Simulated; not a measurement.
`ClC[BH][GeH3]` + NH₃ → `N[BH][GeH3]` + `CCl` at 700 K and 1 bar (ligand exchange at a B–C bond).

Program: an electronic-structure code. Geometries: PBE0-D4/def2-TZVP. ΔE: electronic, gas phase. CCSD(T)/CBS adds triple-zeta CCSD(T) − MP2 to the extrapolated MP2 energy (def2 sets, frozen cores). This one scheme is used for every species. For Ge outer-core shells are correlated without core-valence functions, which leaves a few kJ/mol of doubt a bond. Scalar relativity is left out up to krypton. Each species was taken in one conformer, which may not be the lowest. Close contacts that the SMILES don't draw, and that count in the energies: B···Cl 2.16 Å in `ClC[BH][GeH3]`.

```csv
species,CCSD(T)/CBS energy (Eh),H − E (kJ/mol),S (J/(mol·K))
`ClC[BH][GeH3]`,-2602.31901,243.6,457.0
NH₃,-56.50880,116.9,226.5
`N[BH][GeH3]`,-2159.24602,230.3,405.1
`CCl`,-499.63220,131.4,278.6
```

H − E and S are ideal-gas, rigid-rotor, harmonic terms from PBE0-D4/def2-TZVP, for one conformer and one mirror image of each species. 1 Eh = 2625.50 kJ/mol, R = 8.31446 J/(mol·K).

Task: By hand: ΔE, ΔH, ΔS and ΔG.

Result: ΔE = (-2159.24602) + (-499.63220) − (-2602.31901) − (-56.50880) = -0.05041 Eh = -132.4 kJ/mol. Δ(H − E) = 230.3 + 131.4 − 243.6 − 116.9 = 1.2, so ΔH = -131.2 kJ/mol. ΔS = 405.1 + 278.6 − 457.0 − 226.5 = 0.2 J/(mol·K). ΔG = -131.2 − 700 × (0.2)/1000 = -131.3 kJ/mol.

Task: By hand: the equilibrium constant, and the temperature at which ΔG would vanish if ΔH and ΔS stayed fixed.

Result: log₁₀ K = −ΔG/(RT ln 10) = 9.8. ΔH and −TΔS have one sign here, so there is no such temperature. One of them is within its doubt of zero, so this could turn.

The number of gas molecules stays the same, so ΔS is small and ΔH decides. A doubt of 5 kJ/mol in ΔE shifts log₁₀ K by 0.4 here. Other conformers and mirror images would add mixing entropy, several J/(mol·K) or more a flexible species. These are equilibria of isolated gas molecules and say nothing of rates. Largest T1 diagnostic: 0.013 (customary marks: 0.02 for closed shells, 0.045 for open ones).

Wall times of runs on species here (4 to 10 atoms): PBE0-D4/def2-TZVP relaxation (4 runs), 2.4 to 11 s each; PBE0-D4/def2-TZVP vibrational analysis (4 runs), 7.5 to 73 s each. They ran on 2 to 4 threads of various AMD EPYC and Intel Xeon processors (where recorded). Some hosts were shared, and the program was a development build.
